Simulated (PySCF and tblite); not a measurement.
Values are calculated unless marked as measured or tabulated.
C7H12O, numbered as in [CH3:1][O:2][C@@H:3]1[CH2:4][C@H:5]2[CH2:6][C@@H:7]1[CH2:8]2.

Geometries GFN2-xTB; weights from B3LYP-D3(BJ)/pcSseg-1 (IEF-PCM, dichloromethane) energies and GFN2-xTB thermal corrections, with symmetry numbers and mirror pairs. Conformers within 3 kcal/mol (GFN2-xTB free energy) were kept, 10 at most. GIAO shieldings: B3LYP/pcSseg-1 (IEF-PCM, dichloromethane). Shifts are against TMS (¹H), TMS (¹³C) at the same level. (PySCF 2.14, tblite 0.8.)

Torsions listed: C1–O2–C3–C4. The 4-ring runs over atoms 5–6–7–8. The 5-ring runs over atoms 3–4–5–6–7.

| conformer | shape | symmetry | E(GFN2) kcal/mol | E(DFT) kcal/mol |
| --- | --- | --- | --- | --- |
| 1 | 4-ring puckered (ring torsions 34, -34, 34, -34°); 5-ring envelope (ring torsions -45, 67, -67, 44, 0°); -175° | C1 | 0.00 | 0.00 |
| 2 | 4-ring puckered (ring torsions 34, -34, 34, -34°); 5-ring envelope (ring torsions -44, 67, -67, 45, 0°); -79° | C1 | 0.29 | 0.14 |

Question: How much do the weights at 298.15 K and the averaged shift of C7 depend on how the conformers are weighted?

Answer: 
```tsv
weighting	1 (%)	2 (%)	δ (ppm)	rms dipole (D)
DFT energy with thermal terms, symmetry and mirror images (full scheme)	57	43	45.8	1.56
DFT energy with symmetry and mirror images	56	44	45.8	1.56
bare DFT energy	56	44	45.8	1.56
GFN2-xTB energy with symmetry and mirror images	62	38	45.5	1.57
GFN2-xTB free energy	63	37	45.5	1.57
leading conformer alone	100	0	43.4	1.60
equal weights	50	50	46.2	1.56
```

The largest departure from the full scheme, 2.4 ppm, comes with: leading conformer alone.

Time and hardware: the calculation behind this (20 atoms in its input) needed 51 s of wall time on one thread of Arm Neoverse V2. The host was shared, so the time is rough.
